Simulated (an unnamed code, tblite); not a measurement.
Species of one formula, Be₄O₄ (singlet), each relaxed with B3LYP-D4/def2-SVP in the unnamed code.

The xTB rows come from tblite. Correlated methods freeze 4 core orbitals.

Other spin states weren't relaxed.

A:

```tsv
atom	x (Å)	y (Å)	z (Å)
Be1	0.051	-0.173	-1.706
Be2	-1.295	-1.122	0.075
Be3	-0.051	0.173	1.706
Be4	1.295	1.122	-0.075
O5	-1.025	-1.067	-1.345
O6	-1.110	-0.782	1.467
O7	1.026	1.067	1.345
O8	1.110	0.782	-1.467
```

B:

```csv
atom,x (Å),y (Å),z (Å)
Be1,-1.2643,-0.0899,-0.0906
Be2,0.3083,1.1098,0.5368
Be3,0.5137,-0.0665,-1.1604
Be4,0.4423,-0.9534,0.7143
O5,-0.6145,0.0795,1.3884
O6,-0.5292,1.1407,-0.8545
O7,-0.3689,-1.3278,-0.6422
O8,1.5127,0.1075,0.1084
```

Question: Estimate which lies lowest at each level, and how far above it the others are (kJ/mol).

Answer: 
```json
{"level": "GFN1-xTB", "A": "0.0", "B": "311.5"}
{"level": "GFN2-xTB", "A": "0.0", "B": "212.4"}
{"level": "HF/def2-SVP", "A": "0.0", "B": "271.8"}
{"level": "HF/def2-TZVP", "A": "0.0", "B": "263.7"}
{"level": "PBE-D4/def2-SVP", "A": "0.0", "B": "184.6"}
{"level": "PBE-D4/def2-TZVP", "A": "0.0", "B": "159.8"}
{"level": "BLYP-D4/def2-TZVP", "A": "0.0", "B": "214.3"}
{"level": "r2SCAN-D4/def2-TZVP", "A": "0.0", "B": "170.0"}
{"level": "PBE0-D4/def2-SVP", "A": "0.0", "B": "184.6"}
{"level": "PBE0-D4/def2-TZVP", "A": "0.0", "B": "164.4"}
{"level": "r2SCAN0-D4/def2-TZVP", "A": "0.0", "B": "171.4"}
{"level": "ωB97M-V/def2-TZVP", "A": "0.0", "B": "171.7"}
{"level": "MP2/def2-SVP", "A": "0.0", "B": "236.7"}
{"level": "MP2/def2-TZVP", "A": "0.0", "B": "198.4"}
{"level": "CCSD/def2-SVP", "A": "0.0", "B": "237.6"}
{"level": "CCSD(T)/def2-SVP", "A": "0.0", "B": "232.9"}
```
Point groups (tolerance 0.1 Å): A D4h, B Td. From def2-SVP to def2-TZVP the PBE0 values move by up to 20.3 kJ/mol, so results in the small set are rough.

Run times (inputs of 8 atoms, wall time, on AMD EPYC 7R43), for example: MP2/def2-TZVP single point in the unnamed code (2 runs), 4.2 to 4.8 s each on 2 threads; r2SCAN-D4/def2-TZVP single point in the unnamed code (2 runs), 7.5 to 8.5 s each on 2 threads; wB97M-V/def2-TZVP single point in the unnamed code (2 runs), 14 to 17 s each on 2 threads. The hosts were shared, so the times are rough. The unnamed code was a development build.
